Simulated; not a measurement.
WC3N6O3⁻, that is fac-W(N2)3(CO)3 with one electron more. Total charge -1; doublet. Geometry PBE-D4/def2-SVP, that of the neutral singlet.

Cartesian coordinates in Å:
```
W -0.0196 -0.0133 -0.0152
N 0.6267 1.9947 -0.2752
N 0.9688 3.0597 -0.4136
C -0.6254 -1.9250 0.2433
O -0.9811 -3.0233 0.3836
N -0.0681 0.3327 2.0814
N -0.0944 0.5158 3.1932
C 0.0395 -0.3357 -2.0104
O 0.0637 -0.5263 -3.1574
N 2.0180 -0.5849 0.1826
N 3.0983 -0.8887 0.2870
C -1.9555 0.5419 -0.1947
O -3.0708 0.8524 -0.3047
```

In the def2 sets W takes a core potential; there is no spin–orbit coupling. Single mean-field runs in def2-TZVP are fitted with def2-universal-jkfit. At PBE-D4/def2-TZVP, revPBE-D4/def2-TZVP, BLYP-D4/def2-TZVP, PBE0-D4/def2-TZVP and others the highest occupied level of the charge -1 doublet lies above zero (up to 1.39 eV). By energy differences its removal costs 0.89 eV (vertical, to the charge 0 singlet, at BLYP-D4/def2-TZVP); self-interaction error and the lack of diffuse functions both raise the level. At PBE-D4/def2-TZVP, revPBE-D4/def2-TZVP, BLYP-D4/def2-TZVP the gap within one spin of the charge -1 doublet nearly closes, so an electron or hole may be smeared out by delocalisation error.

Problem. Estimate the α-spin orbital energies around the gap (eV) with PBE-D4/def2-TZVP, revPBE-D4/def2-TZVP, BLYP-D4/def2-TZVP, PBE0-D4/def2-TZVP, CAM-B3LYP-D4/def2-TZVP.

Solution. 
| orbital | PBE-D4/def2-TZVP | revPBE-D4/def2-TZVP | BLYP-D4/def2-TZVP | PBE0-D4/def2-TZVP | CAM-B3LYP-D4/def2-TZVP |
| --- | --- | --- | --- | --- | --- |
| HOMO−5 | -5.95 | -5.87 | -5.88 | -7.68 | -9.19 |
| HOMO−4 | -5.95 | -5.86 | -5.88 | -7.68 | -9.19 |
| HOMO−3 | -1.63 | -1.53 | -1.47 | -2.49 | -3.49 |
| HOMO−2 | -1.56 | -1.45 | -1.39 | -2.29 | -3.23 |
| HOMO−1 | -1.56 | -1.45 | -1.39 | -2.29 | -3.23 |
| HOMO | 1.28 | 1.38 | 1.39 | 0.83 | 0.06 |
| LUMO | 1.37 | 1.48 | 1.48 | 2.20 | 3.16 |
| LUMO+1 | 1.37 | 1.48 | 1.48 | 2.20 | 3.16 |
| LUMO+2 | 1.75 | 1.86 | 1.85 | 2.56 | 3.57 |
| LUMO+3 | 1.76 | 1.86 | 1.85 | 2.56 | 3.58 |
| LUMO+4 | 1.84 | 1.95 | 1.94 | 2.91 | 4.05 |
| LUMO+5 | 2.70 | 2.81 | 2.79 | 3.72 | 4.80 |
| β HOMO | -1.49 | -1.38 | -1.34 | -2.23 | -3.20 |
| β LUMO | 1.47 | 1.59 | 1.58 | 2.40 | 3.47 |

Wall time of the runs with 13 atoms in the input: revPBE-D4/def2-TZVP single point, 5.5 s; BLYP-D4/def2-TZVP single point, 6 s; PBE-D4/def2-TZVP single point, 6.5 s; PBE0-D4/def2-TZVP single point, 8.5 s; CAM-B3LYP-D4/def2-TZVP single point, 11 s. They ran on one NVIDIA H100 GPU, with 2 threads of AMD EPYC 7R13. Launch command: `dft run in.yaml --threads 2 --pin off --events-out ev --progress --plain --max-ram 32768MiB --backend cuda --devices 0, --max-vram 18GiB`. This isn't a like-for-like benchmark. The hosts and some GPUs were shared, and the program was a development build.
